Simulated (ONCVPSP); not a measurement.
## Rb: excitation energies, all-electron against ONCV

Rb (Z = 37), optimised norm-conserving Vanderbilt (ONCV), made with ONCVPSP 4.0.1 (LDA (Perdew-Wang 92), fully relativistic). Core [Ar] 3d10 4s2, reference 4p6 5s0.5 5p0.5. Waves: 5s: rc 3.35 bohr, ncon 4, nbas 7, qcut 2.3 1/bohr, 2 projectors, debl 2.2 Ha; 4p+5p: rc 3.55 bohr, ncon 4, nbas 7, qcut 3.6 1/bohr, 2 projectors; d scattering state at 0.09 Ha: rc 3.80 bohr, ncon 3, nbas 7, qcut 2.5 1/bohr, 2 projectors, debl 1 Ha. Local part: polynomial inside 3.00 bohr (lpopt 5, dvloc0 2 Ha). Core correction: Teter function, fcfact 4.75, rcfact 1.4.

Open shells are filled in proportion to 2j + 1.

Energies are relative to the spin-unpolarised reference configuration 4p6 5s0.5 5p0.5; without spin polarisation the order of configurations can differ from experiment.

```csv
valence configuration,charge,ΔE all-electron (eV),error AE − PS (meV)
4p6 5s1 5p0,0,-0.795,+0.1
4p6 5s0 5p0,+1,3.479,+1.9
4p6 5s0.5 5p0,+0.5,0.863,0.0
4p6 5s0 5p1,0,0.822,+0.1
```

Note: no bound ghost flagged; GHOST(+) flagged for s at 73.1 eV.

Cost: the ONCVPSP run behind this took 6.5 s on one thread (processor not recorded).
